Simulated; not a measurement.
Input:

Input:
```yaml
crystal:
  periodic: [false, false, false]
  atoms:
    - {symbol: Hf, position_ang: [-0.00000000, -0.00000000, -0.02516637]}
    - {symbol: H, position_ang: [0.00000000, 0.00000000, 1.81197847]}
basis:
  gaussian:
    orbitals: def2-TZVPD
hamiltonian:
  xc: {name: B2GP-PLYP}
magnetization: {spin_polarized: true, initial_magnetization: 1}
correlation: {electrons: outside_noble_gas}
```

Problem. Which total energy does the run end on?

Solution. -48.24062 Eh (B2GP-PLYP/def2-TZVPD). The basis has 52 functions.

The spin state was set by rule; other spins were not relaxed.

The determinant is spin-contaminated: <S^2> is 0.88 against 0.75 for a pure state.
